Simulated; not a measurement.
Results of a calculation; reference values are marked as such.
Task: Ionisation of the radium ion Ra2+, [Rn], to Ra3+, [Hg] 6p5, under several functionals. Scalar-relativistic Kohn-Sham, spin-polarised, spherical densities, finite nucleus; open shells are filled with parallel spins first (spin-orbit coupling, left out, can overturn this in heavy ions); a radial shooting solver on a logarithmic mesh with Libxc functionals. Known Delta-SCF values: XLYP 33.427 eV. What does exchange-only r2SCAN give, and what is its highest occupied eigenvalue?

Result: 32.871 eV by Delta-SCF; the 6p eigenvalue is -28.119 eV. NIST: 31 eV (theoretical).

Cost: 22 timed runs behind this took 0.24 to 0.32 s of wall time each (median 0.28 s), on one thread (processor not recorded).
